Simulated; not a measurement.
## Nudged elastic band run: B9HN10

Input file:

```yaml
crystal:
  lattice:
    - [7.53, 0.0, 0.0]
    - [-3.765, 6.521171, 0.0]
    - [0.0, 0.0, 12.0]
  atoms:
    - { symbol: B, position: [0.0055239, 0.0025688, 0.07817847] }
    - { symbol: "N", position: [0.22843579, 0.11327141, 0.07351098] }
    - { symbol: B, position: [0.00650508, 0.33338347, 0.08250691] }
    - { symbol: "N", position: [0.22909687, 0.44644708, 0.07684329] }
    - { symbol: B, position: [0.00630653, 0.66889274, 0.08250512] }
    - { symbol: "N", position: [0.22931156, 0.78011323, 0.08554481] }
    - { symbol: B, position: [0.33281504, -0.00011481, 0.08451257] }
    - { symbol: "N", position: [0.55745605, 0.11833424, 0.10229005] }
    - { symbol: B, position: [0.3397996, 0.33611408, 0.07525698] }
    - { symbol: "N", position: [0.56247693, 0.44770075, 0.07553877] }
    - { symbol: B, position: [0.34222344, 0.66848597, 0.08322673] }
    - { symbol: "N", position: [0.56151792, 0.77685546, 0.08782884] }
    - { symbol: B, position: [0.67837725, -0.00154273, 0.11648003] }
    - { symbol: "N", position: [0.89871505, 0.11396217, 0.08505252] }
    - { symbol: B, position: [0.67617208, 0.34365638, 0.08631459] }
    - { symbol: "N", position: [0.89568996, 0.44676127, 0.08416757] }
    - { symbol: B, position: [0.67329092, 0.67022494, 0.07995891] }
    - { symbol: "N", position: [0.89610323, 0.7797836, 0.08074442] }
    - { symbol: "N", position: [0.6203434, 0.0773513, 0.21787059] }
    - { symbol: H, position: [0.4840831, -0.03296475, 0.25250057] }
basis:
  ecutwfc: 420.0
kpoints:
  mp_grid: { grid: [2, 2, 1] }
hamiltonian:
  xc: pbesol
scf:
  occupations: { method: fermi_dirac, width: 0.02 }
  lower_state_search: "off"
neb:
  images: 5
  f_tol: 0.03
  initial_path: linear
  max_iterations: 80
  final_atoms:
    - { symbol: B, position: [0.01171058, -0.00154273, 0.11648003] }
    - { symbol: "N", position: [0.23204838, 0.11396217, 0.08505252] }
    - { symbol: B, position: [0.00950541, 0.34365638, 0.08631459] }
    - { symbol: "N", position: [0.22902329, 0.44676127, 0.08416757] }
    - { symbol: B, position: [0.00662425, 0.67022494, 0.07995891] }
    - { symbol: "N", position: [0.22943656, 0.7797836, 0.08074442] }
    - { symbol: B, position: [0.33885723, 0.0025688, 0.07817847] }
    - { symbol: "N", position: [0.56176912, 0.11327141, 0.07351098] }
    - { symbol: B, position: [0.33983841, 0.33338347, 0.08250691] }
    - { symbol: "N", position: [0.5624302, 0.44644708, 0.07684329] }
    - { symbol: B, position: [0.33963986, 0.66889274, 0.08250512] }
    - { symbol: "N", position: [0.56264489, 0.78011323, 0.08554481] }
    - { symbol: B, position: [0.66614837, -0.00011481, 0.08451257] }
    - { symbol: "N", position: [0.89078938, 0.11833424, 0.10229005] }
    - { symbol: B, position: [0.67313293, 0.33611408, 0.07525698] }
    - { symbol: "N", position: [0.89581026, 0.44770075, 0.07553877] }
    - { symbol: B, position: [0.67555677, 0.66848597, 0.08322673] }
    - { symbol: "N", position: [0.89485125, 0.77685546, 0.08782884] }
    - { symbol: "N", position: [0.95367673, 0.0773513, 0.21787059] }
    - { symbol: H, position: [0.81741643, -0.03296475, 0.25250057] }
  order_check: true
```

Launched with:

```bash
$ dft run input.yaml --threads 1 --pin off --max-ram 3072MiB --backend cpu --events-out ev --progress --plain --runs-dir out
```

Output, in part (warnings, iteration lines):

```
NEB end point (image 0): max|allowed force component| = 2.008e-2 eV/Å (the criterion of neb.relax_end_points is 1.000e-2)
NEB end point (image 6): max|allowed force component| = 2.008e-2 eV/Å (the criterion of neb.relax_end_points is 1.000e-2)
NEB iter   1: max|band force component| = 4.560e0 eV/Å  barrier→ = 3.3285 eV  barrier← = 3.3285 eV  Δτ_max = 0.1909 Å  (61 SCF iters)
NEB iter   2: max|band force component| = 1.838e0 eV/Å  barrier→ = 2.1355 eV  barrier← = 2.1355 eV  Δτ_max = 0.1908 Å  (43 SCF iters)
NEB iter   3: max|band force component| = 1.438e0 eV/Å  barrier→ = 1.7731 eV  barrier← = 1.7731 eV  Δτ_max = 0.0987 Å  (44 SCF iters)
NEB iter   4: max|band force component| = 1.176e0 eV/Å  barrier→ = 1.6615 eV  barrier← = 1.6615 eV  Δτ_max = 0.0980 Å  (39 SCF iters)
NEB iter   5: max|band force component| = 8.522e-1 eV/Å  barrier→ = 1.6302 eV  barrier← = 1.6302 eV  Δτ_max = 0.1974 Å  (40 SCF iters)
NEB iter   6: max|band force component| = 1.038e0 eV/Å  barrier→ = 1.6410 eV  barrier← = 1.6410 eV  Δτ_max = 0.1961 Å  (40 SCF iters)
NEB iter   7: max|band force component| = 1.344e0 eV/Å  barrier→ = 1.6608 eV  barrier← = 1.6608 eV  Δτ_max = 0.2000 Å  (40 SCF iters)
NEB iter   8: max|band force component| = 1.501e0 eV/Å  barrier→ = 1.6957 eV  barrier← = 1.6957 eV  Δτ_max = 0.0980 Å  (43 SCF iters)
NEB iter   9: max|band force component| = 7.428e-1 eV/Å  barrier→ = 1.6870 eV  barrier← = 1.6870 eV  Δτ_max = 0.0992 Å  (38 SCF iters)
NEB iter  10: max|band force component| = 3.708e-1 eV/Å  barrier→ = 1.6675 eV  barrier← = 1.6675 eV  CI = image 2  Δτ_max = 0.1445 Å  (40 SCF iters)
NEB iter  11: max|band force component| = 4.420e-1 eV/Å  barrier→ = 1.6660 eV  barrier← = 1.6660 eV  CI = image 2  Δτ_max = 0.0725 Å  (39 SCF iters)
NEB iter  12: max|band force component| = 2.789e-1 eV/Å  barrier→ = 1.6654 eV  barrier← = 1.6654 eV  CI = image 2  Δτ_max = 0.0722 Å  (36 SCF iters)
NEB iter  13: max|band force component| = 9.736e-2 eV/Å  barrier→ = 1.6653 eV  barrier← = 1.6653 eV  CI = image 2  Δτ_max = 0.0267 Å  (33 SCF iters)
NEB iter  14: max|band force component| = 4.270e-2 eV/Å  barrier→ = 1.6653 eV  barrier← = 1.6653 eV  CI = image 2  Δτ_max = 0.0206 Å  (29 SCF iters)
NEB iter  15: max|band force component| = 2.538e-2 eV/Å  barrier→ = 1.6653 eV  barrier← = 1.6653 eV  CI = image 2  CI's point: of a kind that is not told: the force calls were inconclusive, a negative curvature could not be distinguished from the path's own, the only one lies far off the path, or fixed occupations may fill a level only in part  Δτ_max = 0.0000 Å  (415 SCF iters)
```

It converged. The profile has 2 maxima (images 2, 5) with wells between them (image 4): this band takes more than one step, which may be the mechanism or a detour left from its start path. By the program's own check the climbing image is of a kind that is not told: the force calls were inconclusive, a negative curvature could not be distinguished from the path's own, the only one lies far off the path, or fixed occupations may fill a level only in part (lowest curvatures found: -3.96 and 0.58 eV/Å²). Limits of this set-up: slab without dipole correction, open-shell adsorbate without spin.

Final band (atoms are numbered from 1 in the order of the input):

| image | path coordinate (Å) | energy (eV) | N8–N19 (Å) | B13–N19 (Å) | B1–N19 (Å) |
| --- | --- | --- | --- | --- | --- |
| 0 | 0.00 | 0.00 | 1.55 | 1.51 | 3.63 |
| 1 | 0.83 | 0.47 | 1.64 | 1.50 | 3.39 |
| 2 | 1.67 | 1.67 | 2.23 | 1.50 | 3.17 |
| 3 | 2.47 | 0.52 | 2.43 | 1.50 | 2.79 |
| 4 | 3.28 | 0.00 | 2.53 | 1.51 | 2.53 |
| 5 | 4.08 | 0.92 | 2.97 | 2.04 | 2.08 |
| 6 | 4.89 | 0.00 | 3.55 | 2.52 | 1.51 |

Time of the run: 5.2 min on 1 thread of AMD EPYC 9B45 (Zen 5), with other jobs on the host, peak memory 1.1 GiB.
